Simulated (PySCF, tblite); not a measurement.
Isomers of C4H10O2SSi2. All values are computed: GFN2-xTB (tblite) harmonic vibrations without scaling, gas phase. Errors from tens to a few hundred cm⁻¹ against measured bands are possible. Modes of hydrogen on silicon can be 10 to 20 % off. One conformer each.

Electronic energies: PBE0/pcSseg-1 single points on the GFN2-xTB geometries (PySCF, gas phase).

```json
{"SMILES": "C[C@@H]1CC(=O)O[Si@@H]1S[SiH3]", "electronic energy, lowest = 0 (kcal/mol)": "0.0"}
{"SMILES": "CS[Si@@H]1CC[Si@H](C=O)O1", "electronic energy, lowest = 0 (kcal/mol)": "7.4"}
{"SMILES": "O=S1(=O)C=C([SiH2][SiH3])CC1", "electronic energy, lowest = 0 (kcal/mol)": "127.6"}
{"SMILES": "C[C@@H]1CC(=O)O[Si@H]1S[SiH3]", "electronic energy, lowest = 0 (kcal/mol)": "0.6"}
{"SMILES": "CS[Si@@H]1[C@H](C=O)[C@@H]1O[SiH3]", "electronic energy, lowest = 0 (kcal/mol)": "78.1"}
```

Problem. How do GFN2-xTB zero-point energies change the relative energies?

Solution. 
```csv
SMILES,ZPE (kcal/mol),of it from modes above 1550 cm⁻¹,electronic (kcal/mol),"with ZPE, lowest = 0 (kcal/mol)",lowest mode (cm⁻¹),rings
C[C@@H]1CC(=O)O[Si@@H]1S[SiH3],82.7,41.7,0.0,0.0,22,1
C[C@@H]1CC(=O)O[Si@H]1S[SiH3],82.7,41.6,0.6,0.7,26,1
CS[Si@@H]1CC[Si@H](C=O)O1,83.6,43.1,7.4,8.4,26,1
CS[Si@@H]1[C@H](C=O)[C@@H]1O[SiH3],79.8,41.2,78.1,75.3,57,1
O=S1(=O)C=C([SiH2][SiH3])CC1,78.9,40.0,127.6,123.8,19,1
```

The zero-point energies span 4.7 kcal/mol, from `O=S1(=O)C=C([SiH2][SiH3])CC1` to `CS[Si@@H]1CC[Si@H](C=O)O1`. The order is unchanged.

Problem. And how do the electronic energies of GFN2-xTB itself compare?

Solution. `C[C@@H]1CC(=O)O[Si@@H]1S[SiH3]` 0.7; `C[C@@H]1CC(=O)O[Si@H]1S[SiH3]` 0.0; `CS[Si@@H]1CC[Si@H](C=O)O1` 34.2; `CS[Si@@H]1[C@H](C=O)[C@@H]1O[SiH3]` 73.1; `O=S1(=O)C=C([SiH2][SiH3])CC1` 109.1 kcal/mol, lowest = 0. Against the energies above, taken from the same isomer `C[C@@H]1CC(=O)O[Si@@H]1S[SiH3]`, the largest difference is 26.1 kcal/mol.

Problem. What do entropy and thermal enthalpy add at 298.15 K and 1 bar (rigid rotor, harmonic oscillator, one conformer each)?

Solution. 
```json
{"SMILES": "C[C@@H]1CC(=O)O[Si@H]1S[SiH3]", "point group": "C1", "symmetry number": "1", "S (cal/(mol K))": "111.3", "H − H(0) (kcal/mol)": "8.23", "ZPE + H − H(0) − TS (kcal/mol)": "57.8"}
{"SMILES": "CS[Si@@H]1CC[Si@H](C=O)O1", "point group": "C1", "symmetry number": "1", "S (cal/(mol K))": "116.0", "H − H(0) (kcal/mol)": "8.65", "ZPE + H − H(0) − TS (kcal/mol)": "57.7"}
{"SMILES": "CS[Si@@H]1[C@H](C=O)[C@@H]1O[SiH3]", "point group": "C1", "symmetry number": "1", "S (cal/(mol K))": "113.9", "H − H(0) (kcal/mol)": "8.84", "ZPE + H − H(0) − TS (kcal/mol)": "54.7"}
```

Not tabulated: `C[C@@H]1CC(=O)O[Si@@H]1S[SiH3]` (lowest mode only 22 cm⁻¹); `O=S1(=O)C=C([SiH2][SiH3])CC1` (lowest mode only 19 cm⁻¹).

Wall-clock times with 19 atoms in the input: PBE0/pcSseg-1 NMR shielding in PySCF (5 runs), 92 s to 1.9 min each. They ran on one thread of Arm Neoverse N1. Each time covers all that its run computed. The hosts were shared with other jobs.
